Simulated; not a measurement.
Results of a calculation; reference values are marked as such.
All-electron atom: Ru3+ in [Ar] 3d10 4s2 4p5 4d6 (not the ground configuration). Code: a radial shooting solver on a logarithmic mesh with Libxc functionals. Model: scalar-relativistic Kohn-Sham, MS2 meta-GGA, spin-polarised, spherical densities, finite nucleus; open shells are filled with parallel spins first (spin-orbit coupling, left out, can overturn this in heavy ions); meta-GGA in the generalised Kohn-Sham scheme; Fermi nuclear charge, rms radius 4.4809 fm.

Unscreened Slater integrals over Kohn-Sham orbitals (hartree). They are taken over the spin-up orbitals.

integral,value
"F0(4d,4d)",0.64506
"F2(4d,4d)",0.32749
"F4(4d,4d)",0.21573
"F0(4d,4p)",0.71517
"F2(4d,4p)",0.35804
"G1(4d,4p)",0.44953
"G3(4d,4p)",0.27635
"F0(4d,4s)",0.73748
"G2(4d,4s)",0.33062
"F0(4p,4p)",0.81492
"F2(4p,4p)",0.43153
"F0(4p,4s)",0.84902
"G1(4p,4s)",0.57957
"F0(4s,4s)",0.88854

Derived for the open shells (J is the average intra-shell exchange parameter used in DFT+U). 4p: J = F2/5 = 0.08631 hartree. 4d: Racah B = F2/49 - 5 F4/441 = 0.004237 hartree, C = 35 F4/441 = 0.01712 hartree, C/B = 4.04, F4/F2 = 0.659, J = (F2 + F4)/14 = 0.03880 hartree.

Run time: the calculation behind this took 0.13 s of wall time on one thread (processor not recorded).
